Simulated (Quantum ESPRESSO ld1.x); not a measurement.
Input file for ld1.x (Quantum ESPRESSO 7.5):

```
 &input
    atom='Ac',
    iswitch=1,
    rel=1,
    lsd=1,
    dft='PW',
    config='[Rn] 6d0.5 7s2 7d0.5',
    verbosity='high',
    prefix='ld1',
    max_out_wfc=37,
    file_charge='ld1.rho',
 /
```

Command: `OMP_NUM_THREADS=1 ld1.x < ld1.in > ld1.out`

Standard output:

```
     Program LD1 v.7.5 starts

     --------------------------- All-electron run ----------------------------

     scalar relativistic calculation

     atomic number is 89.00
     dft =PW   lsd =1 sic =0 latt =0  beta=0.20 tr2=1.0E-14
     Exchange-correlation= PW
                           (   1   4   0   0   0   0   0)
     mesh =2137 r(mesh) =  99.42103 a.u. xmin = -8.00 dx = 0.00800
     1 Ry =  13.60569312 eV, c = 137.03599908

     n l     nl                  e(Ry)          e(Ha)          e(eV)
     1 0     1S 1( 1.00)   -7867.762186186   -3933.881093093-107046.3578699
     2 0     2S 1( 1.00)   -1452.679381956    -726.339690978 -19764.7098770
     2 1     2P 1( 3.00)   -1219.814782483    -609.907391241 -16596.4255974
     3 0     3S 1( 1.00)    -362.354066538    -181.177033269  -4930.0782312
     3 1     3P 1( 3.00)    -297.181198711    -148.590599356  -4043.3561916
     4 0     4S 1( 1.00)     -90.099527377     -45.049763689  -1225.8665200
     4 1     4P 1( 3.00)     -68.789334329     -34.394667165   -935.9265730
     3 2     3D 1( 5.00)    -237.804305768    -118.902152884  -3235.4924076
     5 0     5S 1( 1.00)     -19.493310216      -9.746655108   -265.2199968
     5 1     5P 1( 3.00)     -13.042485594      -6.521242797   -177.4520566
     4 2     4D 1( 5.00)     -46.402439906     -23.201219953   -631.3373575
     6 0     6S 1( 1.00)      -3.173749558      -1.586874779    -43.1810625
     5 2     5D 1( 5.00)      -6.065621532      -3.032810766    -82.5269852
     4 3     4F 1( 7.00)     -22.299575598     -11.149787799   -303.4011824
     6 1     6P 1( 3.00)      -1.658674612      -0.829337306    -22.5674178
     6 2     6D 1( 0.50)      -0.315436650      -0.157718325     -4.2917343
     7 0     7S 1( 1.00)      -0.420447527      -0.210223763     -5.7204800
     7 2     7D 1( 0.50)      -0.035009445      -0.017504723     -0.4763278
     1 0     1S 2( 1.00)   -7867.762214640   -3933.881107320-107046.3582571
     2 0     2S 2( 1.00)   -1452.678967170    -726.339483585 -19764.7042335
     2 1     2P 2( 3.00)   -1219.814432977    -609.907216488 -16596.4208421
     3 0     3S 2( 1.00)    -362.353847792    -181.176923896  -4930.0752550
     3 1     3P 2( 3.00)    -297.180970105    -148.590485052  -4043.3530812
     4 0     4S 2( 1.00)     -90.099138752     -45.049569376  -1225.8612325
     4 1     4P 2( 3.00)     -68.788945151     -34.394472576   -935.9212780
     3 2     3D 2( 5.00)    -237.803981500    -118.901990750  -3235.4879957
     5 0     5S 2( 1.00)     -19.492048083      -9.746024041   -265.2028246
     5 1     5P 2( 3.00)     -13.041241614      -6.520620807   -177.4351313
     4 2     4D 2( 5.00)     -46.401987956     -23.200993978   -631.3312084
     6 0     6S 2( 1.00)      -3.167446936      -1.583723468    -43.0953110
     5 2     5D 2( 5.00)      -6.064226180      -3.032113090    -82.5080004
     4 3     4F 2( 7.00)     -22.299092606     -11.149546303   -303.3946109
     6 1     6P 2( 3.00)      -1.647684448      -0.823842224    -22.4178890
     6 2     6D 2( 0.00)      -0.300153828      -0.150076914     -4.0838009
     7 0     7S 2( 1.00)      -0.407210786      -0.203605393     -5.5403850
     7 2     7D 2( 0.00)      -0.028576349      -0.014288175     -0.3888010

     final scf error:  2.8E-15 reached in  49 iterations

     Etot =  -51381.513119 Ry,  -25690.756559 Ha, -699081.099689 eV
     Total magnetization:    1.00 Bohr mag.

     Ekin =   59686.411334 Ry,   29843.205667 Ha,  812074.996230 eV
     Encl = -129459.252670 Ry,  -64729.626335 Ha,-1761382.863757 eV
     Eh   =   19254.815763 Ry,    9627.407882 Ha,  261975.114413 eV
     Exc  =    -863.487547 Ry,    -431.743773 Ha,  -11748.346576 eV

     normalization and overlap integrals

     s(1S/1S) =  1.000000  <r> =   0.0143  <r2> =    0.0003  r(max) =   0.0086
     s(1S/2S) = -0.049862
     s(1S/3S) = -0.021831
     s(1S/4S) = -0.011033
     s(1S/5S) = -0.005435
     s(1S/6S) = -0.002393
     s(1S/7S) = -0.000864
     s(2S/2S) =  1.000000  <r> =   0.0602  <r2> =    0.0043  r(max) =   0.0510
     s(2S/3S) = -0.014297
     s(2S/4S) = -0.006872
     s(2S/5S) = -0.003346
     s(2S/6S) = -0.001469
     s(2S/7S) = -0.000530
     s(2P/2P) =  1.000000  <r> =   0.0556  <r2> =    0.0038  r(max) =   0.0431
     s(2P/3P) = -0.010875
     s(2P/4P) = -0.004975
     s(2P/5P) = -0.002306
     s(2P/6P) = -0.000909
     s(3S/3S) =  1.000000  <r> =   0.1553  <r2> =    0.0276  r(max) =   0.1430
     s(3S/4S) = -0.005085
     s(3S/5S) = -0.002381
     s(3S/6S) = -0.001037
     s(3S/7S) = -0.000374
     s(3P/3P) =  1.000000  <r> =   0.1588  <r2> =    0.0293  r(max) =   0.1453
     s(3P/4P) = -0.004198
     s(3P/5P) = -0.001872
     s(3P/6P) = -0.000732
     s(4S/4S) =  1.000000  <r> =   0.3378  <r2> =    0.1288  r(max) =   0.3209
     s(4S/5S) = -0.001727
     s(4S/6S) = -0.000734
     s(4S/7S) = -0.000264
     s(4P/4P) =  1.000000  <r> =   0.3628  <r2> =    0.1494  r(max) =   0.3421
     s(4P/5P) = -0.001386
     s(4P/6P) = -0.000530
     s(3D/3D) =  1.000000  <r> =   0.1443  <r2> =    0.0243  r(max) =   0.1190
     s(3D/4D) = -0.003086
     s(3D/5D) = -0.001198
     s(3D/6D) = -0.000315
     s(3D/7D) = -0.000054
     s(5S/5S) =  1.000000  <r> =   0.7135  <r2> =    0.5691  r(max) =   0.6753
     s(5S/6S) = -0.000474
     s(5S/7S) = -0.000168
     s(5P/5P) =  1.000000  <r> =   0.8046  <r2> =    0.7268  r(max) =   0.7493
     s(5P/6P) = -0.000334
     s(4D/4D) =  1.000000  <r> =   0.3776  <r2> =    0.1641  r(max) =   0.3449
     s(4D/5D) = -0.000987
     s(4D/6D) = -0.000255
     s(4D/7D) = -0.000043
     s(6S/6S) =  1.000000  <r> =   1.5956  <r2> =    2.8443  r(max) =   1.4555
     s(6S/7S) = -0.000091
     s(5D/5D) =  1.000000  <r> =   0.9612  <r2> =    1.0508  r(max) =   0.8584
     s(5D/6D) = -0.000152
     s(5D/7D) = -0.000026
     s(4F/4F) =  1.000000  <r> =   0.3788  <r2> =    0.1688  r(max) =   0.3010
     s(6P/6P) =  1.000000  <r> =   1.9689  <r2> =    4.3630  r(max) =   1.7496
     s(6D/6D) =  1.000000  <r> =   3.2894  <r2> =   12.6431  r(max) =   2.6100
     s(6D/7D) = -0.000009
     s(7S/7S) =  1.000000  <r> =   4.0937  <r2> =   18.8050  r(max) =   3.6232
     s(7D/7D) =  1.000000  <r> =  14.7107  <r2> =  242.1364  r(max) =  13.4552
     s(1S/1S) =  1.000000  <r> =   0.0143  <r2> =    0.0003  r(max) =   0.0086
     s(1S/2S) = -0.049862
     s(1S/3S) = -0.021831
     s(1S/4S) = -0.011033
     s(1S/5S) = -0.005435
     s(1S/6S) = -0.002396
     s(1S/7S) = -0.000855
     s(2S/2S) =  1.000000  <r> =   0.0602  <r2> =    0.0043  r(max) =   0.0510
     s(2S/3S) = -0.014297
     s(2S/4S) = -0.006872
     s(2S/5S) = -0.003346
     s(2S/6S) = -0.001471
     s(2S/7S) = -0.000525
     s(2P/2P) =  1.000000  <r> =   0.0556  <r2> =    0.0038  r(max) =   0.0431
     s(2P/3P) = -0.010875
     s(2P/4P) = -0.004975
     s(2P/5P) = -0.002306
     s(2P/6P) = -0.000911
     s(3S/3S) =  1.000000  <r> =   0.1553  <r2> =    0.0276  r(max) =   0.1430
     s(3S/4S) = -0.005085
     s(3S/5S) = -0.002381
     s(3S/6S) = -0.001039
     s(3S/7S) = -0.000370
     s(3P/3P) =  1.000000  <r> =   0.1588  <r2> =    0.0293  r(max) =   0.1453
     s(3P/4P) = -0.004198
     s(3P/5P) = -0.001872
     s(3P/6P) = -0.000734
     s(4S/4S) =  1.000000  <r> =   0.3378  <r2> =    0.1288  r(max) =   0.3209
     s(4S/5S) = -0.001727
     s(4S/6S) = -0.000735
     s(4S/7S) = -0.000261
     s(4P/4P) =  1.000000  <r> =   0.3628  <r2> =    0.1494  r(max) =   0.3421
     s(4P/5P) = -0.001386
     s(4P/6P) = -0.000532
     s(3D/3D) =  1.000000  <r> =   0.1443  <r2> =    0.0243  r(max) =   0.1190
     s(3D/4D) = -0.003086
     s(3D/5D) = -0.001198
     s(3D/6D) = -0.000315
     s(3D/7D) = -0.000052
     s(5S/5S) =  1.000000  <r> =   0.7135  <r2> =    0.5691  r(max) =   0.6753
     s(5S/6S) = -0.000475
     s(5S/7S) = -0.000166
     s(5P/5P) =  1.000000  <r> =   0.8046  <r2> =    0.7268  r(max) =   0.7493
     s(5P/6P) = -0.000335
     s(4D/4D) =  1.000000  <r> =   0.3775  <r2> =    0.1641  r(max) =   0.3449
     s(4D/5D) = -0.000987
     s(4D/6D) = -0.000255
     s(4D/7D) = -0.000042
     s(6S/6S) =  1.000000  <r> =   1.5939  <r2> =    2.8377  r(max) =   1.4555
     s(6S/7S) = -0.000091
     s(5D/5D) =  1.000000  <r> =   0.9610  <r2> =    1.0505  r(max) =   0.8584
     s(5D/6D) = -0.000152
     s(5D/7D) = -0.000025
     s(4F/4F) =  1.000000  <r> =   0.3788  <r2> =    0.1688  r(max) =   0.3010
     s(6P/6P) =  1.000000  <r> =   1.9652  <r2> =    4.3470  r(max) =   1.7496
     s(6D/6D) =  1.000000  <r> =   3.3085  <r2> =   12.8203  r(max) =   2.5892
     s(6D/7D) = -0.000009
     s(7S/7S) =  1.000000  <r> =   4.1195  <r2> =   19.0500  r(max) =   3.6232
     s(7D/7D) =  1.000000  <r> =  15.3334  <r2> =  264.2207  r(max) =  13.8927

     ------------------------ End of All-electron run ------------------------
```

Run on one thread of a shared host, so times are rough (Intel(R) Xeon(R) Processor @ 2.60GHz): 1.1 s of CPU time, 1.7 s wall, 49 iterations on 2137 mesh points.
